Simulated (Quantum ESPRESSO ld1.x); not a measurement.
Results of a calculation; reference values are marked as such.
Po LXVIII, 17 electrons, occupied as [Ne] 3s2 3p5 (the NIST ground configuration). Code: ld1.x of Quantum ESPRESSO 7.5. Model: Dirac Kohn-Sham, BLYP, spin-unpolarised, spherical densities, point nucleus; open shells are shared between the two j in proportion to 2j + 1.

Unscreened Slater integrals over Kohn-Sham orbitals (eV). Large and small components are both included.

F0(3p3/2,3p3/2): 152.21
F2(3p3/2,3p3/2): 75.339
F0(3p3/2,3p1/2): 158.72
G2(3p3/2,3p1/2): 74.960
F0(3p3/2,3s1/2): 153.57
G1(3p3/2,3s1/2): 98.807
F0(3p3/2,2p3/2): 201.43
F2(3p3/2,2p3/2): 53.537
G0(3p3/2,2p3/2): 21.636
G2(3p3/2,2p3/2): 23.749
F0(3p3/2,2p1/2): 207.74
G2(3p3/2,2p1/2): 23.017
F0(3p1/2,3p1/2): 166.62
F0(3p1/2,3s1/2): 160.31
G1(3p1/2,3s1/2): 98.239
F0(3p1/2,2p3/2): 216.92
G2(3p1/2,2p3/2): 23.911
F0(3p1/2,2p1/2): 224.79
G0(3p1/2,2p1/2): 26.614
F0(3s1/2,3s1/2): 155.36
F0(3s1/2,2p3/2): 202.39
G1(3s1/2,2p3/2): 20.954
F0(3s1/2,2p1/2): 208.36
G1(3s1/2,2p1/2): 21.489
F0(2p3/2,2p3/2): 404.03
F2(2p3/2,2p3/2): 192.18
F0(2p3/2,2p1/2): 434.43
G2(2p3/2,2p1/2): 184.87
F0(2p1/2,2p1/2): 475.61

Cost: the run behind this took 0.91 s on one thread (processor not recorded).
